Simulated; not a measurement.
Starting geometry of a relaxation: Hf(OH)4, start shape: square planar.

```xyz
9

Hf     0.0000     0.0000     0.0000
O      2.3636     0.0000     0.0000
H      2.7735     0.0000     0.8791
O      0.0000     2.3636     0.0000
H      0.0000     2.7735    -0.8791
O     -2.3636     0.0000     0.0000
H     -2.7735     0.0000    -0.8791
O      0.0000    -2.3636     0.0000
H      0.0000    -2.7735     0.8791
```
Charge 0, spin multiplicity 1.

Calculation: B3LYP (VWN5)/def2-TZVP with def2 ECPs, restricted.

After 28 energy evaluations the energy has fallen by 168.4 kcal/mol and the intended bonds are there, in a shape that is tetrahedral. The end point (S4): minimum.

Final distances Hf1–O2 1.946 Å, Hf1–O4 1.946 Å, Hf1–O6 1.946 Å, Hf1–O8 1.946 Å; angles at Hf1 109, 109, 109, 109, 110, 110°.

Spin–orbit coupling is left out, which matters for heavy atoms. Bonds are judged by distance (1.2 times the sum of covalent radii, 1.32 for bridging hydrogen, 1.5 where pieces are held stiffly; atoms across a flat four-ring of two O, N, S or halogen bridges, and doubly bridged s-block atoms, are not joined).
